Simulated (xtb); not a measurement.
Cl5Ta, singlet, geometry from GFN2-xTB (such geometries of metal compounds can be far from the true shape), atoms displaced at random by about 0.06 Å a coordinate; GFN2-xTB (xtb).

Starting point, a job that works:

xtb was given this input:
```
$ xtb mol.xyz --gfn 2 --chrg 0 --uhf 0 --opt --json

# file mol.xyz
6

Ta     0.00631760     0.10440670    -0.03051176
Cl     1.68857441    -0.59792184     1.61266223
Cl    -1.61288176     0.59591912    -1.51386159
Cl     0.38220035     2.21105214     0.59102280
Cl     1.23288888    -0.98715319    -1.65508012
Cl    -1.51535691    -1.25630477     1.14558856
```

It converges to -25.00605 Eh.

Edit:
```diff
-$ xtb mol.xyz --gfn 2 --chrg 0 --uhf 0 --opt --json
+$ xtb mol.xyz --gfn 3 --chrg 0 --uhf 0 --opt --json
```

Question: Predict the outcome of the edited job.

Answer: --gfn 3 names no method. The program accepts it and gives the same energy as the correct input, -25.00605 Eh, so here the slip does no harm.

Edit:
```diff
-$ xtb mol.xyz --gfn 2 --chrg 0 --uhf 0 --opt --json
+$ xtb mol.xyz --gfn 2 --chrg 0 --uhf 0 --opt --gnf2 --json
```

Question: What does the program do after this edit?

Answer: An option is misspelt. The program ignores the option; the run is otherwise unchanged.

Edit:
```diff
-$ xtb mol.xyz --gfn 2 --chrg 0 --uhf 0 --opt --json
+$ xtb mol.xyz --gfn 2 --chrg 0 --uhf 0 --opt --cycles 2 --json
```

Question: Predict the outcome of the edited job.

Answer: --cycles 2 stops the optimiser early. The run doesn't converge: `*** FAILED TO CONVERGE GEOMETRY OPTIMIZATION IN 2 ITERATIONS ***`.
